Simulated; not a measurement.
Species: Mt. Configuration: [Rn] 5f14 6d7 7s2 (a chosen configuration; the ground configuration is not known). Method: Dirac Kohn-Sham, B86b exchange with PBE correlation, spin-unpolarised, spherical densities, finite nucleus; open shells are shared between the two j in proportion to 2j + 1; Fermi nuclear charge, rms radius 6.02 fm (estimated from 0.836 A^(1/3) + 0.57 fm); computed with a radial shooting solver on a logarithmic mesh with Libxc functionals.

Unscreened Slater integrals over Kohn-Sham orbitals (cm^-1). Large and small components are both included. Empty in this configuration: 7p1/2.

\begin{tabular}{lr}
integral & value \\ \hline
F0(6d5/2,6d5/2) & 96548 \\
F2(6d5/2,6d5/2) & 49720 \\
F4(6d5/2,6d5/2) & 32685 \\
F0(6d5/2,6d3/2) & 100810 \\
F2(6d5/2,6d3/2) & 51943 \\
G2(6d5/2,6d3/2) & 51653 \\
G4(6d5/2,6d3/2) & 34080 \\
F0(6d5/2,7s1/2) & 81590 \\
G2(6d5/2,7s1/2) & 31603 \\
F0(6d5/2,6p3/2) & 114300 \\
F2(6d5/2,6p3/2) & 54035 \\
G1(6d5/2,6p3/2) & 60565 \\
G3(6d5/2,6p3/2) & 37750 \\
F0(6d5/2,7p1/2) & 66196 \\
G3(6d5/2,7p1/2) & 15282 \\
F0(6d3/2,6d3/2) & 105680 \\
F2(6d3/2,6d3/2) & 54999 \\
F0(6d3/2,7s1/2) & 83847 \\
G2(6d3/2,7s1/2) & 28445 \\
F0(6d3/2,6p3/2) & 121650 \\
F2(6d3/2,6p3/2) & 60317 \\
G1(6d3/2,6p3/2) & 71469 \\
G3(6d3/2,6p3/2) & 44506 \\
F0(6d3/2,7p1/2) & 67363 \\
G1(6d3/2,7p1/2) & 19039 \\
F0(7s1/2,7s1/2) & 73552 \\
F0(7s1/2,6p3/2) & 89969 \\
G1(7s1/2,6p3/2) & 12258 \\
F0(7s1/2,7p1/2) & 62112 \\
G1(7s1/2,7p1/2) & 38648 \\
F0(6p3/2,6p3/2) & 148660 \\
F2(6p3/2,6p3/2) & 81301 \\
F0(6p3/2,7p1/2) & 70308 \\
G2(6p3/2,7p1/2) & 4394.6 \\
F0(7p1/2,7p1/2) & 54869 \\
\end{tabular}

Run time: the calculation behind this took 0.3 s on one thread (processor not recorded).
